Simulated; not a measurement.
Species: Cn VI. Configuration: [Rn] 5f14 6d7 (not the ground configuration).

Calculated with a radial shooting solver on a logarithmic mesh with Libxc functionals: scalar-relativistic Kohn-Sham, r2SCAN, spin-polarised, spherical densities, finite nucleus; open shells are filled with parallel spins first (spin-orbit coupling, left out, can overturn this in heavy ions); meta-GGA in the generalised Kohn-Sham scheme; Fermi nuclear charge, rms radius 6.07 fm (estimated from 0.836 A^(1/3) + 0.57 fm).

Energy parts (Ry):
part                        energy
total                  -93817.7344
kinetic                124159.8694
electron-nucleus      -249555.2124
Hartree                 32937.3828
exchange-correlation    -1359.7742

Orbitals (lengths in bohr, moments of r in powers of bohr; r(max) is where P^2 peaks):
[
 {"orbital": "1s down", "occ.": "1", "eigenvalue (Ry)": "-14141.25", "r(max)": "0.005268", "<r>": "0.009808", "<1/r>": "187.1"},
 {"orbital": "1s up", "occ.": "1", "eigenvalue (Ry)": "-14141.25", "r(max)": "0.005268", "<r>": "0.009808", "<1/r>": "187.1"},
 {"orbital": "2s up", "occ.": "1", "eigenvalue (Ry)": "-2885.425", "r(max)": "0.03428", "<r>": "0.04118", "<1/r>": "44.20"},
 {"orbital": "2s down", "occ.": "1", "eigenvalue (Ry)": "-2885.410", "r(max)": "0.03428", "<r>": "0.04118", "<1/r>": "44.20"},
 {"orbital": "2p up", "occ.": "3", "eigenvalue (Ry)": "-2168.932", "r(max)": "0.03184", "<r>": "0.04155", "<1/r>": "31.38"},
 {"orbital": "2p down", "occ.": "3", "eigenvalue (Ry)": "-2168.917", "r(max)": "0.03184", "<r>": "0.04155", "<1/r>": "31.38"},
 {"orbital": "3s up", "occ.": "1", "eigenvalue (Ry)": "-777.7145", "r(max)": "0.09929", "<r>": "0.1075", "<1/r>": "15.75"},
 {"orbital": "3s down", "occ.": "1", "eigenvalue (Ry)": "-777.7116", "r(max)": "0.09929", "<r>": "0.1075", "<1/r>": "15.75"},
 {"orbital": "3p up", "occ.": "3", "eigenvalue (Ry)": "-586.1831", "r(max)": "0.1079", "<r>": "0.1172", "<1/r>": "12.29"},
 {"orbital": "3p down", "occ.": "3", "eigenvalue (Ry)": "-586.1799", "r(max)": "0.1079", "<r>": "0.1172", "<1/r>": "12.29"},
 {"orbital": "3d up", "occ.": "5", "eigenvalue (Ry)": "-469.5403", "r(max)": "0.08954", "<r>": "0.1083", "<1/r>": "11.04"},
 {"orbital": "3d down", "occ.": "5", "eigenvalue (Ry)": "-469.5308", "r(max)": "0.08954", "<r>": "0.1083", "<1/r>": "11.04"},
 {"orbital": "4s up", "occ.": "1", "eigenvalue (Ry)": "-225.7183", "r(max)": "0.2203", "<r>": "0.2294", "<1/r>": "6.873"},
 {"orbital": "4s down", "occ.": "1", "eigenvalue (Ry)": "-225.7080", "r(max)": "0.2203", "<r>": "0.2294", "<1/r>": "6.872"},
 {"orbital": "4p up", "occ.": "3", "eigenvalue (Ry)": "-163.6457", "r(max)": "0.2465", "<r>": "0.2574", "<1/r>": "5.591"},
 {"orbital": "4p down", "occ.": "3", "eigenvalue (Ry)": "-163.6393", "r(max)": "0.2465", "<r>": "0.2574", "<1/r>": "5.591"},
 {"orbital": "4d up", "occ.": "5", "eigenvalue (Ry)": "-119.0806", "r(max)": "0.2493", "<r>": "0.2661", "<1/r>": "4.995"},
 {"orbital": "4d down", "occ.": "5", "eigenvalue (Ry)": "-119.0711", "r(max)": "0.2494", "<r>": "0.2660", "<1/r>": "4.995"},
 {"orbital": "4f up", "occ.": "7", "eigenvalue (Ry)": "-77.76159", "r(max)": "0.2105", "<r>": "0.2528", "<1/r>": "4.628"},
 {"orbital": "4f down", "occ.": "7", "eigenvalue (Ry)": "-77.75108", "r(max)": "0.2105", "<r>": "0.2528", "<1/r>": "4.628"},
 {"orbital": "5s up", "occ.": "1", "eigenvalue (Ry)": "-61.71275", "r(max)": "0.4402", "<r>": "0.4545", "<1/r>": "3.236"},
 {"orbital": "5s down", "occ.": "1", "eigenvalue (Ry)": "-61.68090", "r(max)": "0.4402", "<r>": "0.4546", "<1/r>": "3.236"},
 {"orbital": "5p up", "occ.": "3", "eigenvalue (Ry)": "-41.22318", "r(max)": "0.5036", "<r>": "0.5251", "<1/r>": "2.651"},
 {"orbital": "5p down", "occ.": "3", "eigenvalue (Ry)": "-41.19769", "r(max)": "0.5037", "<r>": "0.5252", "<1/r>": "2.650"},
 {"orbital": "5d up", "occ.": "5", "eigenvalue (Ry)": "-24.97643", "r(max)": "0.5534", "<r>": "0.5920", "<1/r>": "2.268"},
 {"orbital": "5d down", "occ.": "5", "eigenvalue (Ry)": "-24.95526", "r(max)": "0.5536", "<r>": "0.5919", "<1/r>": "2.267"},
 {"orbital": "6s up", "occ.": "1", "eigenvalue (Ry)": "-14.75382", "r(max)": "0.8742", "<r>": "0.9296", "<1/r>": "1.474"},
 {"orbital": "6s down", "occ.": "1", "eigenvalue (Ry)": "-14.67535", "r(max)": "0.8722", "<r>": "0.9248", "<1/r>": "1.484"},
 {"orbital": "5f up", "occ.": "7", "eigenvalue (Ry)": "-10.06647", "r(max)": "0.6114", "<r>": "0.7080", "<1/r>": "1.831"},
 {"orbital": "5f down", "occ.": "7", "eigenvalue (Ry)": "-10.03007", "r(max)": "0.6114", "<r>": "0.7056", "<1/r>": "1.836"},
 {"orbital": "6p up", "occ.": "3", "eigenvalue (Ry)": "-9.21245", "r(max)": "1.059", "<r>": "1.152", "<1/r>": "1.140"},
 {"orbital": "6p down", "occ.": "3", "eigenvalue (Ry)": "-9.04611", "r(max)": "1.054", "<r>": "1.143", "<1/r>": "1.151"},
 {"orbital": "6d up", "occ.": "5", "eigenvalue (Ry)": "-4.94493", "r(max)": "1.334", "<r>": "1.504", "<1/r>": "0.8492"},
 {"orbital": "6d down", "occ.": "2", "eigenvalue (Ry)": "-4.73057", "r(max)": "1.325", "<r>": "1.508", "<1/r>": "0.8503"}
]

The highest occupied level is 6d down at -64.363 eV. Summed over all electrons, <r^2> = 45.67 bohr^2, which gives a Langevin (diamagnetic) susceptibility term of -36.2 x 10^-6 cm^3/mol. The density falls to 0.001 e/bohr^3 at r = 3.16 bohr. The electron density at the nucleus is 4.052e+07 e/bohr^3 (large components only).

Timing: the run behind this needed 0.32 s of wall time on one thread (processor not recorded).
